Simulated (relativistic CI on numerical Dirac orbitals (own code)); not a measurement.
## Line list: Electric-dipole lines, Mt84+

These numbers are calculated, not measured: Dirac-Coulomb-Breit CI, KLI orbitals optimised for each configuration, a model potential for QED, unscaled Slater integrals (own radial code, finite nucleus).

Configurations in the expansion (outside the closed core [Ne]): 3s2 3p6 3d7, 3s2 3p5 3d8, 3s2 3p4 3d9, 3s 3p6 3d8, 3p6 3d9, 3s 3p5 3d9, 3s2 3p6 3d6 4s, 3s2 3p6 3d6 4p, 3s2 3p4 3d8 4s, 3s2 3p6 3d6 4d, 3s2 3p5 3d7 4s, 3s2 3p6 3d6 4f, 3s2 3p4 3d8 4p, 3s2 3p6 3d5 4s2, 3s2 3p5 3d7 4p, 3s2 3p4 3d8 4d, 3s2 3p6 3d5 4s 4p, 3s 3p5 3d8 4s, 3s2 3p5 3d7 4d, 3s2 3p6 3d5 4s 4d, 3s2 3p6 3d6 5s, 3s2 3p6 3d5 4p2, 3s2 3p5 3d6 4s2, 3s2 3p5 3d7 4f, 3s2 3p6 3d6 5p, 3s 3p6 3d7 4s, 3s2 3p6 3d6 5d, 3s 3p5 3d8 4d, 3s2 3p6 3d6 5f, 3s 3p6 3d7 4p, 3p6 3d8 4s, 3s2 3p5 3d7 5s, 3p6 3d8 4p, 3p6 3d7 4s2. Levels of other configurations are missing.

| λ vac (nm) | Lower | Upper | A (s⁻¹) | log gf | S velocity/length |
| --- | --- | --- | --- | --- | --- |
| 0.24445 | 3s2 3p6 3d7 2H_11/2 [7] | 3s2 3p5 3d7 4s 2G°_9/2 [371] | 1.46e+14 | 0.12 | 0.99 |
| 0.24501 | 3s2 3p6 3d7 4F_9/2 [1] | 3s2 3p5 3d7 4s 4D°_7/2 [217] | 1.38e+14 | 0.00 | 0.99 |
| 0.24526 | 3s2 3p6 3d7 4F_9/2 [1] | 3s2 3p5 3d7 4s 2F°_7/2 [212] | 9.49e+13 | -0.16 | 0.99 |
| 0.24526 | 3s2 3p6 3d7 2D_5/2 [3] | 3s2 3p5 3d7 4s 2P°_3/2 [238] | 1.70e+14 | -0.21 | 0.99 |
| 0.24556 | 3s2 3p6 3d7 4F_9/2 [1] | 3s2 3p5 3d7 4s 4F°_9/2 [210] | 1.28e+14 | 0.06 | 0.99 |
| 0.24636 | 3s2 3p6 3d7 2D_5/2 [3] | 3s2 3p5 3d7 4s 2D°_5/2 [224] | 1.15e+14 | -0.20 | 0.98 |
| 0.24639 | 3s2 3p6 3d7 4F_9/2 [5] | 3s2 3p5 3d7 4s 2G°_9/2 [325] | 1.52e+14 | 0.14 | 0.98 |
| 0.24658 | 3s2 3p6 3d7 2H_11/2 [7] | 3s2 3p5 3d7 4s 2H°_11/2 [331] | 1.81e+14 | 0.30 | 0.98 |
| 0.24683 | 3s2 3p6 3d7 4F_9/2 [5] | 3s2 3p5 3d7 4s 4G°_11/2 [319] | 6.68e+13 | -0.14 | 0.98 |
| 0.24707 | 3s2 3p6 3d7 2H_11/2 [7] | 3s2 3p5 3d7 4s 4H°_13/2 [324] | 6.52e+13 | -0.08 | 0.98 |
| 0.24733 | 3s2 3p6 3d7 2F_7/2 [10] | 3s2 3p5 3d7 4s 2G°_9/2 [332] | 1.29e+14 | 0.07 | 0.98 |
| 0.24744 | 3s2 3p6 3d7 4F_9/2 [1] | 3s2 3p5 3d7 4s 2G°_9/2 [202] | 1.28e+14 | 0.07 | 0.98 |
| 0.24755 | 3s2 3p6 3d7 4P_5/2 [8] | 3s2 3p5 3d7 4s 4D°_7/2 [318] | 1.77e+14 | 0.11 | 0.98 |
| 0.24757 | 3s2 3p6 3d7 4F_7/2 [4] | 3s2 3p5 3d7 4s 4G°_9/2 [306] | 8.89e+13 | -0.09 | 0.98 |
| 0.24758 | 3s2 3p6 3d7 2H_11/2 [7] | 3s2 3p5 3d7 4s 2I°_13/2 [315] | 1.60e+14 | 0.31 | 0.98 |
| 0.24780 | 3s2 3p6 3d7 2D_5/2 [3] | 3s2 3p5 3d7 4s 2F°_7/2 [207] | 1.44e+14 | 0.03 | 0.98 |
| 0.24792 | 3s2 3p6 3d7 4F_7/2 [4] | 3s2 3p5 3d7 4s 4G°_9/2 [304] | 9.27e+13 | -0.07 | 0.98 |
| 0.24794 | 3s2 3p6 3d7 4F_9/2 [1] | 3s2 3p5 3d7 4s 4G°_11/2 [199] | 1.11e+14 | 0.09 | 0.98 |
| 0.24802 | 3s2 3p6 3d7 4F_9/2 [5] | 3s2 3p5 3d7 4s 4G°_11/2 [305] | 1.38e+14 | 0.18 | 0.98 |
| 0.24824 | 3s2 3p6 3d7 4F_9/2 [1] | 3s2 3p5 3d7 4s 4G°_11/2 [198] | 1.03e+14 | 0.06 | 0.98 |
| 0.26754 | 3s2 3p6 3d7 4F_9/2 [1] | 3s2 3p6 3d6 4p 2H°_11/2 [139] | 7.54e+13 | -0.01 | 0.99 |
| 0.26762 | 3s2 3p6 3d7 4F_9/2 [1] | 3s2 3p6 3d6 4p 4F°_9/2 [138] | 6.69e+13 | -0.14 | 0.99 |
| 0.26800 | 3s2 3p6 3d7 2H_11/2 [7] | 3s2 3p6 3d6 4p 2H°_11/2 [225] | 8.44e+13 | 0.04 | 0.99 |
| 0.26805 | 3s2 3p6 3d7 4F_9/2 [1] | 3s2 3p6 3d6 4p 4D°_7/2 [133] | 5.67e+13 | -0.31 | 0.99 |
| 0.40926 | 3s2 3p6 3d7 2H_9/2 [15] | 3s2 3p5 3d8 2F°_7/2 [75] | 1.11e+14 | 0.35 | 0.99 |
| 0.41101 | 3s2 3p6 3d7 2G_7/2 [16] | 3s2 3p5 3d8 2D°_5/2 [73] | 9.75e+13 | 0.17 | 0.99 |
| 0.41184 | 3s2 3p6 3d7 4F_9/2 [5] | 3s2 3p5 3d8 2G°_9/2 [61] | 5.01e+13 | 0.10 | 1.00 |
| 0.41264 | 3s2 3p6 3d7 4F_7/2 [4] | 3s2 3p5 3d8 4D°_7/2 [60] | 4.68e+13 | -0.02 | 1.00 |
| 0.41304 | 3s2 3p5 3d8 2H°_11/2 [32] | 3s2 3p4 3d9 2G_9/2 [114] | 1.60e+14 | 0.61 | 0.90 |
| 0.41353 | 3s2 3p6 3d7 2H_11/2 [7] | 3s2 3p5 3d8 2G°_9/2 [61] | 1.13e+14 | 0.46 | 0.99 |
| 0.41372 | 3s2 3p6 3d7 4F_9/2 [5] | 3s2 3p5 3d8 4D°_7/2 [60] | 4.62e+13 | -0.02 | 1.00 |
| 0.41389 | 3s2 3p6 3d7 2F_7/2 [10] | 3s2 3p5 3d8 2F°_5/2 [63] | 9.13e+13 | 0.15 | 1.00 |
| 0.41570 | 3s2 3p6 3d7 4P_5/2 [8] | 3s2 3p5 3d8 4D°_7/2 [60] | 5.72e+13 | 0.07 | 1.01 |
| 0.41642 | 3s2 3p6 3d7 2H_9/2 [15] | 3s2 3p5 3d8 2H°_9/2 [69] | 6.72e+13 | 0.24 | 1.00 |
| 0.43554 | 3s2 3p5 3d8 4G°_11/2 [19] | 3s 3p6 3d8 4F_9/2 [70] | 1.20e+14 | 0.53 | 0.90 |
| 0.43642 | 3s2 3p5 3d8 4G°_9/2 [29] | 3s 3p6 3d8 4F_7/2 [89] | 1.02e+14 | 0.37 | 0.90 |
| 1.1455 | 3s2 3p6 3d7 4F_9/2 [1] | 3s2 3p5 3d8 2F°_7/2 [24] | 1.16e+13 | 0.26 | 0.97 |
| 1.1534 | 3s2 3p6 3d7 4F_7/2 [4] | 3s2 3p5 3d8 2D°_5/2 [37] | 5.68e+12 | -0.17 | 0.98 |
| 1.1539 | 3s2 3p6 3d6 4s 4F_9/2 [78] | 3s2 3p6 3d6 4p 4G°_11/2 [235] | 2.18e+13 | 0.72 | 1.03 |
| 1.1581 | 3s2 3p6 3d7 4F_9/2 [5] | 3s2 3p5 3d8 2G°_7/2 [38] | 9.28e+12 | 0.17 | 0.97 |
| 1.1590 | 3s2 3p6 3d6 4s 4H_13/2 [103] | 3s2 3p6 3d6 4p 4I°_15/2 [364] | 2.04e+13 | 0.82 | 1.05 |
| 1.1632 | 3s2 3p6 3d7 2D_5/2 [3] | 3s2 3p5 3d8 2P°_3/2 [27] | 8.68e+12 | -0.15 | 0.99 |
| 1.1659 | 3s2 3p6 3d7 2H_11/2 [7] | 3s2 3p5 3d8 2G°_9/2 [40] | 9.42e+12 | 0.28 | 0.96 |
| 1.1812 | 3s2 3p6 3d7 2D_5/2 [3] | 3s2 3p5 3d8 2D°_5/2 [26] | 5.96e+12 | -0.13 | 1.00 |
| 1.1950 | 3s2 3p6 3d7 4F_9/2 [1] | 3s2 3p5 3d8 4F°_9/2 [22] | 5.88e+12 | 0.10 | 0.99 |

Terms are leading LS components. Brackets give the number of a level in order of energy, since labels repeat. The list gives strong lines, with weight on those to low levels, among the lowest 400 of 9845 levels, so that lines to higher ones, which can be the strongest, are missing. Levels whose partners in the same complex of configurations lie outside the list can be far off, and so can their lines. Rates are taken at the computed energies, electric ones in the length gauge. A velocity-to-length ratio far from 1 marks an uncertain rate.

At this charge energies of transitions that change n are usually good to better than 1 %, and those within a shell (Δn = 0) to a few per cent.

LS names give the leading component of a level, which can be under half, so a name can repeat, a term be missing and a line seem to break the LS rules.

The run behind this took 19 s on one thread (processor not recorded).
